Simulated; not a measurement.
## Energy profile

The step: C₃H₉B ([CH3][B]([CH3])[CH3]) + C₂H₂ (C#C) → C₅H₁₁B ([CH3][CH][CH][B]([CH3])[CH3]); bonds formed: B1–C5, C2–C6; bonds broken: B1–C2 (atoms numbered as in the saddle structure below).

B1  (-0.195, 0.121, -0.144)
C2  (1.054, -0.773, 0.752)
C3  (0.239, -0.021, -1.686)
C4  (-1.580, -0.543, 0.328)
C5  (-0.151, 1.711, 0.307)
C6  (0.765, 1.230, 1.009)
H7  (2.104, -0.592, 0.518)
H8  (0.925, -0.930, 1.823)
H9  (0.767, -1.702, 0.252)
H10  (0.254, -1.074, -1.991)
H11  (-0.471, 0.491, -2.343)
H12  (1.230, 0.393, -1.895)
H13  (-1.608, -1.609, 0.073)
H14  (-2.433, -0.072, -0.172)
H15  (-1.752, -0.462, 1.406)
H16  (-0.707, 2.587, 0.032)
H17  (1.559, 1.244, 1.730)
(Å)

Electronic energies by CCSD(T) at an estimated basis limit (MP2 extrapolated from triple and quadruple zeta, plus CCSD(T) − MP2 in triple zeta), on PBE0-D4/def2-TZVP structures; C$_{5}$H$_{11}$B, closed shell; no counterpoise correction. Basis: def2-TZVPP and def2-QZVPP; cores frozen in the correlated methods. Extrapolation: Hartree–Fock as exp(−7.88 √X), correlation as X^−2.97.

Problem. Give the profile in kcal/mol, counted from the separated reactants. (To be estimated.)

Solution. The calculation gives:
```json
{"point": "separated: C$_{3}$H$_{9}$B (linked as [CH3][B]([CH3])[CH3]; B1, C2, C3, C4, H7, H8, H9, H10, H11, H12, H13, H14, H15; singlet) + C$_{2}$H$_{2}$ (linked as [CH][CH]; C5, C6, H16, H17; singlet)", "kcal/mol": "0.00"}
{"point": "start structure", "kcal/mol": "-2.03"}
{"point": "saddle", "kcal/mol": "23.09"}
{"point": "end structure", "kcal/mol": "-39.04"}
```

No T1 diagnostic of these runs exceeds 0.014. The start structure is not quite a true minimum (one mode of 61i cm⁻¹).

For scale, one of the runs: CCSD(T)/def2-TZVPP, 340 basis functions, launched by `dft run in.yaml --threads 4 --pin off --events-out ev --progress --plain --max-ram 46080MiB --backend cuda --devices 0, --max-vram 37GiB`. The run took 5.5 s on 4 CPU threads of an AMD EPYC 7R13 and a share of one NVIDIA H100 (shared host), with 0.85 GiB of host memory at its peak.
